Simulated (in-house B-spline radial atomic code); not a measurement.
Response and correlation of Np83+

Closed shell [He] 2s2 2p6. Computed with a B-spline radial code for spherical atoms: Dirac-Hartree-Fock, relativistic RPA (time-dependent Dirac-Hartree-Fock) for the response and second-order many-body perturbation theory for correlation, no-pair Dirac-Coulomb Hamiltonian, finite nucleus.

Command:
```bash
python run_mb.py task.json out
```
Settings (nuclear radius in fm, box in bohr, cutoff in hartree):
```
basis_form          2
Z                   93
core_configuration  [He] 2s2 2p6
rms_radius          5.74355
mass_number         237
speed_of_light      137.036
box_radius          1.3
lmax                7
intervals           53
virtual_cutoff      216225.0
```

Time taken, with all properties: 0.6 s on 1 thread of Arm Neoverse V2, with other jobs on the host.

```tsv
multipole (bohr³, bohr⁵, bohr⁷)	uncoupled	coupled RPA
dipole	1.5151e-05	1.5202e-05
quadrupole	7.2415e-08	?
octupole	5.8613e-10	5.9378e-10
```

Problem. What is the coupled quadrupole polarisability?

Solution. 7.3384e-08 atomic units, +1 % against the uncoupled value.

Problem. Which subshells carry the dipole polarisability?

Solution. 2p3/2 72.0 %, 2p1/2 18.0 %, 2s1/2 9.9 %.

Problem. What does the dipole shielding factor come to?

Solution. The dipole shielding factor is 0.108, against the exact N/Z = 10/93 = 0.108 of the non-relativistic theorem.

Dipole polarisability at imaginary frequency:

| u (Eh) | α(iu) (bohr³) |
| --- | --- |
| 0 | 1.52e-05 |
| 15.4 | 1.519e-05 |
| 38.5 | 1.514e-05 |
| 77 | 1.497e-05 |
| 115 | 1.469e-05 |
| 154 | 1.432e-05 |
| 231 | 1.336e-05 |
| 308 | 1.223e-05 |
| 385 | 1.106e-05 |
| 539 | 8.868e-06 |
| 770 | 6.326e-06 |
| 1150 | 3.825e-06 |
| 1540 | 2.479e-06 |
| 2310 | 1.268e-06 |
| 3850 | 5.089e-07 |
| 7700 | 1.383e-07 |

Problem. What dispersion coefficients follow for two such ions (the dispersion part alone)?

Solution. C6 = (3/π)∫α(iu)²du = 1.124e-07 hartree·bohr⁶ and C8 = 2.913e-09 hartree·bohr⁸.

Second-order correlation energy by the highest angular momentum of the excited pair (hartree): s -0.03328, p -0.1785, d -0.1915, f -0.05018, g -0.0187, h -0.006946, i -0.003145, k -0.001625.

Problem. What is the second-order correlation energy at the partial-wave limit?

Solution. The listed waves sum to -0.48389 hartree; extrapolating the increments as (l + 1/2)⁻⁴ gives -0.48721 hartree, -1.33 eV per electron.
